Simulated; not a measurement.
`C[SiH2]CF` + `N=CF` → `C[SiH2]/N=C/F` + fluoromethane  (ligand exchange at the Si–C bond)

Isolated molecules relaxed with PBE0-D4/def2-TZVP; ΔE leaves out vibrations. CCSD(T)/CBS adds triple-zeta CCSD(T) − MP2 to the extrapolated MP2 energy (def2 sets, frozen cores). This one scheme is used for every species. Functionals use def2-TZVPP. B3LYP here is the variant with VWN-RPA as its local correlation; programs differ in this. One conformer a species, not always the lowest.

CCSD(T)/CBS gives -0.77 eV.

Problem. Another level gave -0.78 eV. Which?
A. HF/def2-TZVPP
B. PBE-D4/def2-TZVPP
C. BHLYP-D4/def2-TZVPP
D. B3LYP-D4/def2-TZVPP

Solution. D. B3LYP-D4 -0.78, PBE-D4 -0.69, HF/def2-TZVPP -0.87, BHLYP-D4 -0.83 eV.

Largest T1 diagnostic among the species: 0.013.

At CCSD(T), def2-SVP lies +0.06 eV from the extrapolated value and def2-TZVPP +0.00 eV. Leaving LDA and LC-ωPBE aside and taking each functional with its dispersion term where it has one, the values spread over 0.14 eV, from BHLYP-D4 to PBE-D4. From PBE to PBE0 (25 % exact exchange), in def2-TZVPP and without D4, ΔE moves by −0.04 eV.

CCSD(T)/CBS has its own doubt, a few kJ/mol and more with outer-core shells, so smaller differences from it don't rank the levels.

Wall-clock times of runs on species here (5 to 11 atoms): PBE-D4/def2-TZVPP single point (4 runs), 0.7 to 3.5 s each; PBE0-D4/def2-TZVP vibrational analysis (4 runs), 7.5 s to 3.1 min each. They ran on 2 to 4 threads of various Arm Neoverse and Intel Xeon processors (where recorded). Some hosts were shared with other jobs. The program was a development build.
